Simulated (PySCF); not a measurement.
This PySCF input asks for the NMR shieldings of SMILES C=C[C@@H](O[SiH3])O[SiH2]C#N, C₄H₉NO₂Si₂; the geometry comes from GFN2-xTB.

```python
import basis_set_exchange as bse
import numpy as np
from pyscf import gto, dft
from pyscf.prop import nmr

atoms = """
C    -1.366342    0.862355    2.125236
C    -0.454534    0.766141    1.178491
C     0.060752   -0.538640    0.640487
O    -0.251757   -0.676644   -0.706322
Si   -1.718549   -0.814816   -1.397985
O     1.434821   -0.593394    0.777675
Si    2.451183   -0.363990   -0.476080
C     2.080147    1.270660   -1.316432
N     1.818005    2.277142   -1.796809
H    -1.715520    1.816345    2.481563
H    -1.798387   -0.011292    2.585801
H    -0.012639    1.631779    0.706194
H    -0.366143   -1.382423    1.208390
H    -2.516228    0.393374   -1.189567
H    -2.429532   -1.955758   -0.811737
H    -1.294808   -1.034636   -2.769435
H     2.372014   -1.386202   -1.515103
H     3.698758   -0.253684    0.263977
"""
names = dict.fromkeys(["C", "O", "Si", "N", "H"], "pcSseg-1")
basis = {el: gto.basis.parse(bse.get_basis(n, elements=[el], fmt="nwchem")) for el, n in names.items()}
mol = gto.M(atom=atoms, basis=basis, charge=0, verbose=0)
mf = dft.RKS(mol, xc="PBE0")
mf.grids.level = 2
mf.grids.alignment = dft.numint.BLKSIZE   # the property module wants whole blocks of grid points
mf.conv_tol = 1e-9
mf.kernel()

calc = nmr.RKS(mf)   # GIAO
C = mf.mo_coeff
Co = C[:, mf.mo_occ > 0]
resp = mf.gen_response(singlet=True, hermi=2)
def vind(x):   # induced exchange potential for any number of trial vectors
    d = np.einsum("pi,xij,qj->xpq", C, 2 * x.reshape(-1, C.shape[1], Co.shape[1]), Co, optimize=True)
    return np.einsum("xpq,pi,qj->xij", resp(d - d.transpose(0, 2, 1)), C, Co, optimize=True).ravel()
mo1, _ = nmr.rhf.solve_mo1(calc, with_cphf=vind)
sigma = calc.kernel(mo1)
for i, s in enumerate(sigma):   # ppm
    w = np.linalg.eigvalsh((s + s.T) / 2)
    print("%2d %-2s iso %8.1f  s11 %8.1f  s22 %8.1f  s33 %8.1f" % (i, mol.atom_pure_symbol(i), w.mean(), *w))
```

Question: What are the results?

Answer: 
```
 0 C  iso     62.3  s11    -51.8  s22     71.7  s33    167.1
 1 C  iso     40.6  s11    -76.8  s22     52.4  s33    146.3
 2 C  iso     86.1  s11     76.0  s22     90.4  s33     91.9
 3 O  iso    257.8  s11    227.8  s22    236.8  s33    308.9
 4 Si iso    390.5  s11    353.2  s22    358.0  s33    460.3
 5 O  iso    247.7  s11    209.6  s22    254.4  s33    279.2
 6 Si iso    413.2  s11    361.0  s22    416.4  s33    462.4
 7 C  iso     59.8  s11    -57.2  s22    -50.5  s33    287.2
 8 N  iso    -90.6  s11   -282.1  s22   -279.3  s33    289.6
 9 H  iso     26.0  s11     23.1  s22     25.2  s33     29.7
10 H  iso     26.1  s11     22.2  s22     25.7  s33     30.5
11 H  iso     25.2  s11     22.1  s22     24.1  s33     29.3
12 H  iso     26.3  s11     23.2  s22     25.8  s33     29.9
13 H  iso     26.8  s11     23.3  s22     25.9  s33     31.2
14 H  iso     26.9  s11     23.7  s22     24.8  s33     32.2
15 H  iso     26.8  s11     23.0  s22     25.5  s33     31.9
16 H  iso     26.7  s11     23.7  s22     24.8  s33     31.6
17 H  iso     27.0  s11     23.4  s22     24.9  s33     32.6
```

These numbers come from an equivalent density-fitted implementation of the same equations, which agrees with the script to about 0.01 ppm for H and up to a few tenths of a ppm for heavy atoms, so last digits may differ.

Question: Turn these shieldings into chemical shifts. δ = σ(ref) − σ, references computed at the same level: $^{13}$C (186.93 ppm) and $^{29}$Si (349.16 ppm) and $^{1}$H (31.72 ppm) vs TMS; $^{17}$O (336.08 ppm) vs H2O; $^{15}$N (267.73 ppm) against NH3.

Answer: Averaging equivalent atoms: C 1: 146.3; C 7: 127.1; C 0: 124.6; C 2: 100.8; O 5: 88.4; O 3: 78.2; Si 4: -41.4; Si 6: -64.1; N 8: 358.3; H 11: 6.55; H 9: 5.71; H 10: 5.59; H 12: 5.40; H 16: 4.99; H 13/14/15: 4.87; H 17: 4.74 ppm. Experimental scales use liquid or dissolved standards, which lie at an offset from isolated NH3 (liquid NH3: subtract about 20 ppm) and H2O (liquid H2O: subtract about 36 ppm). Unscaled 15N shifts of sp2 nitrogen come out 20 to 40 ppm too high even then.

Size and cost of the density-fitted run: 212 basis functions, 75 s wall time on 1 thread of an Arm Neoverse N1, shared host; peak memory 1.1 GiB.
